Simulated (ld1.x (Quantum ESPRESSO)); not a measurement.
Pseudopotential generation for S: ultrasoft, PBEsol, scalar-relativistic.

- Element: S (Z = 16)
- Generator: ld1.x (Quantum ESPRESSO) 7.5
- Type: ultrasoft
- Functional: PBEsol
- Relativity: scalar-relativistic
- Frozen core: [He]
- Valence charge: 14
- Reference configuration: 2s2 2p6 3s2 3p4
- Partial waves: 2s (bound): rcut 0.30, rcutus 0.35 bohr; 3s (bound): rcut 0.30, rcutus 0.35 bohr; 2p (bound): rcut 0.65, rcutus 0.75 bohr; 3p (bound): rcut 0.65, rcutus 0.75 bohr
- Local potential: all-electron potential smoothed inside 0.75 bohr (lloc = -1)
- Core correction: a·sin(br)/r model core inside 0.30 bohr
- Augmentation charge: PSQ, inside the norm-conserving radii

All-electron outer shells of the reference configuration (PBEsol, scalar-relativistic, ld1.x):

| shell | level (eV) | outermost node (bohr) | outermost maximum (bohr) |
| --- | --- | --- | --- |
| 1s | -2401.74 | – | 0.06 |
| 2s | -211.24 | 0.13 | 0.39 |
| 2p | -156.32 | – | 0.33 |
| 3s | -17.19 | 0.60 | 1.40 |
| 3p | -6.98 | 0.58 | 1.61 |

**Question.** Does the generator finish with these settings?

**Answer.** Yes, a potential is produced and its reference levels are reproduced.

**Question.** Estimate the cutoffs (Ry, on a coarse ladder) from which the occupation-weighted sum of valence levels, in a spherical-Bessel basis at the reference potential, stays within 10 and 1 mRy of its value at 400 Ry.

**Answer.** over 300 Ry and over 300 Ry.

**Question.** What does a ghost test show?

**Answer.** No extra level below or beside the all-electron valence levels (s, p, d, f tested).

**Question.** Is the overlap operator S = 1 + Σ q|β⟩⟨β| positive definite (Bessel basis up to 400 Ry)?

**Answer.** Yes: its lowest eigenvalue is 0.21 (p channel).

**Question.** Which valence shell sets the plane-wave cutoff?

**Answer.** 2s: its level needs over 300 Ry to come within 1 mRy, against 300 Ry for 3s.

**Question.** Tests: 2s2 2p6 3s2 3p3; 2s2 2p6 3s2 3p2; 2s2 2p6 3s2 3p1; 2s2 2p6 3s2 3p0; 2s2 2p6 3s1 3p4; 2s1 2p6 3s2 3p4; 2s2 2p5 3s2 3p4. Which has the largest error in its energy relative to the reference configuration, and how large is it?

**Answer.** 2s2 2p5 3s2 3p4, with +452 meV (all-electron minus pseudo) on +173.48 eV.

Time and hardware: the run behind this needed 1.6 s of wall time on one thread (processor not recorded).
